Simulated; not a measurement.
Values are calculated unless marked as measured or tabulated.
Question: These are the eigenvalues of the occupied orbitals of an atom or ion with whole-number occupations (hartree). Level of theory: Dirac Kohn-Sham, relativistic LDA (MacDonald-Vosko exchange, VWN5 correlation), spin-unpolarised, spherical densities, finite nucleus; Fermi nuclear charge, rms radius of each element as measured or else 0.836 A^(1/3) + 0.57 fm (a radial shooting solver on a logarithmic mesh with Libxc functionals).

| orbital | eigenvalue |
|---|---|
| 1s1/2 | -5822.223 |
| 2s1/2 | -1323.623 |
| 2p1/2 | -1292.624 |
| 2p3/2 | -1043.882 |
| 3s1/2 | -498.0514 |
| 3p1/2 | -484.9584 |
| 3p3/2 | -420.8867 |
| 3d3/2 | -402.5357 |
| 3d5/2 | -389.9364 |

Which element is it, and in what charge state? The configuration may be excited. Open shells, if any, fill j = l - 1/2 first.

Answer: Z = 103, lawrencium, charge +79: Lr79+ in [Ar] 3d6. The list shows which subshells hold electrons but not how many an open one holds; the 1s level, -5822.2 hartree, gives Z - s = 107.9 by -(Z - s)^2/2, which with screening and relativity narrows Z to a few neighbours, and the depths of the outer levels then fix element, charge and occupations together.

Timing: the run behind this needed 0.06 s (wall time) on one thread (processor not recorded).
